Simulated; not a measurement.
Results of a calculation; reference values are marked as such.
All-electron atom: At IV in [Xe] 4f14 5d10 6p2 5f2 (not the ground configuration). Level of theory: Dirac Kohn-Sham, PBEsol, spin-unpolarised, spherical densities, point nucleus; open shells fill j = l - 1/2 first (a radial shooting solver on a logarithmic mesh with Libxc functionals).

Spin-orbit splittings of the eigenvalues, e(l+1/2) - e(l-1/2), with zeta = 2 splitting/(2l+1) and mean radii in bohr:

shell  occ.  splitting (eV)  zeta (eV)  <r> j=l-1/2  <r> j=l+1/2
2p        6            2599       1733      0.05196      0.06126
3p        6           586.0      390.7       0.1560       0.1729
3d       10           123.2      49.29       0.1498       0.1549
4p        6           146.5      97.63       0.3633       0.3984
4d       10           27.31      10.92       0.4000       0.4110
4f       14           6.500      1.857       0.4148       0.4206
5p        6           30.02      20.01       0.8334       0.9185
5d       10           4.007      1.603        1.090        1.124
5f        2          0.1460    0.04172        2.543        2.581
6p        2           4.451      2.967        2.071        2.279

The calculation behind this took 0.27 s of wall time on one thread (processor not recorded).
